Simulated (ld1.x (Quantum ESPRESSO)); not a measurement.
Logarithmic derivatives: Al (Z = 13), ultrasoft

```json
{"Element": "aluminium", "Generator": "ld1.x (Quantum ESPRESSO) 7.5", "Type": "ultrasoft", "Functional": "PBE", "Relativity": "non-relativistic", "Frozen core": "[He]", "Valence charge": "11", "Reference configuration": "2s2 2p6 3s1 3p0 (charge +2)", "Partial waves": "2s (bound): rcut 0.85, rcutus 1.05 bohr; 3s (bound): rcut 0.85, rcutus 1.05 bohr; 2p (bound): rcut 0.90, rcutus 1.00 bohr; 3p (bound, empty): rcut 0.90, rcutus 1.00 bohr; 3d channel at 0.1 Ry: rcut 0.75, rcutus 1.00 bohr; 3d channel at 2.65 Ry: rcut 0.75, rcutus 1.00 bohr", "Local potential": "all-electron potential smoothed inside 0.75 bohr (lloc = -1)", "Core correction": "Bessel-smoothed model core inside 0.50 bohr", "Augmentation charge": "PSQ, radius 0.60 bohr"}
```

The phase is arctan(r·u′/u) with u = r·R(r), unwrapped; energies in Ry, scanned from -11 to 5 Ry. A pole is an energy at which the radial function vanishes at the test radius. The pseudo phase is shifted by a multiple of π to meet the all-electron one at the reference energy, and phase errors are pseudo minus all-electron; the curves can meet again beyond the range given. Levels narrower than the energy grid can be missing from the lists of poles.

```
channel  radius (bohr)  reference energy (Ry)  poles, all-electron  poles, pseudo  unbroken range about the reference energy with phases within 0.05 rad  phase error 1 Ry above the reference energy (rad)
      s           1.15                  -1.74                -8.17          -8.17                                                        the whole range                                             +0.000
      p           1.15                  -1.26                -5.50          -5.50                                                              below 4.5                                             -0.000
      d           1.15                   0.10                 none           none                                                        the whole range                                             +0.000
```

The ghost test of this file was not conclusive. Its overlap operator is not positive definite in a basis up to 400 Ry (lowest eigenvalue s -0.0025), so the file is unfit for use: the generalised eigenproblem breaks down once the basis is large enough, and its test numbers describe a broken file.

Phases in the s channel:

| E (Ry) | all-electron | pseudo |
| --- | --- | --- |
| -11.00 | 0.711 | 0.713 |
| -10.76 | 0.530 | 0.531 |
| -10.52 | 0.256 | 0.257 |
| -10.28 | -0.127 | -0.126 |
| -10.04 | -0.545 | -0.545 |
| -9.80 | -0.882 | -0.882 |
| -9.56 | -1.111 | -1.111 |
| -9.32 | -1.262 | -1.262 |
| -9.08 | -1.367 | -1.367 |
| -8.84 | -1.442 | -1.441 |
| -8.60 | -1.498 | -1.498 |
| -8.36 | -1.542 | -1.542 |
| -8.12 | -1.577 | -1.577 |
| -7.88 | -1.607 | -1.606 |
| -7.64 | -1.631 | -1.631 |
| -7.40 | -1.653 | -1.653 |
| -7.16 | -1.672 | -1.671 |
| -6.92 | -1.689 | -1.688 |
| -6.68 | -1.704 | -1.704 |
| -6.44 | -1.718 | -1.718 |
| -6.20 | -1.731 | -1.731 |
| -5.96 | -1.743 | -1.743 |
| -5.72 | -1.755 | -1.754 |
| -5.48 | -1.766 | -1.766 |
| -5.24 | -1.776 | -1.776 |
| -5.00 | -1.787 | -1.787 |
| -4.76 | -1.797 | -1.797 |
| -4.52 | -1.807 | -1.807 |
| -4.28 | -1.817 | -1.817 |
| -4.04 | -1.827 | -1.827 |
| -3.80 | -1.837 | -1.837 |
| -3.56 | -1.847 | -1.847 |
| -3.32 | -1.857 | -1.857 |
| -3.08 | -1.867 | -1.867 |
| -2.84 | -1.878 | -1.878 |
| -2.60 | -1.889 | -1.889 |
| -2.36 | -1.900 | -1.900 |
| -2.12 | -1.911 | -1.911 |
| -1.88 | -1.924 | -1.924 |
| -1.64 | -1.936 | -1.936 |
| -1.40 | -1.949 | -1.949 |
| -1.16 | -1.963 | -1.963 |
| -0.92 | -1.978 | -1.978 |
| -0.68 | -1.993 | -1.993 |
| -0.44 | -2.010 | -2.010 |
| -0.20 | -2.027 | -2.027 |
| 0.04 | -2.046 | -2.046 |
| 0.28 | -2.066 | -2.066 |
| 0.52 | -2.088 | -2.087 |
| 0.76 | -2.111 | -2.110 |
| 1.00 | -2.136 | -2.135 |
| 1.24 | -2.164 | -2.162 |
| 1.48 | -2.194 | -2.192 |
| 1.72 | -2.227 | -2.224 |
| 1.96 | -2.263 | -2.260 |
| 2.20 | -2.302 | -2.299 |
| 2.44 | -2.346 | -2.342 |
| 2.68 | -2.395 | -2.390 |
| 2.92 | -2.449 | -2.443 |
| 3.16 | -2.509 | -2.501 |
| 3.40 | -2.576 | -2.566 |
| 3.64 | -2.650 | -2.637 |
| 3.88 | -2.731 | -2.715 |
| 4.12 | -2.819 | -2.800 |
| 4.36 | -2.914 | -2.892 |
| 4.60 | -3.015 | -2.990 |
| 4.84 | -3.121 | -3.092 |

Timing: the calculation behind this needed 3.9 s of wall time on one thread (processor not recorded).
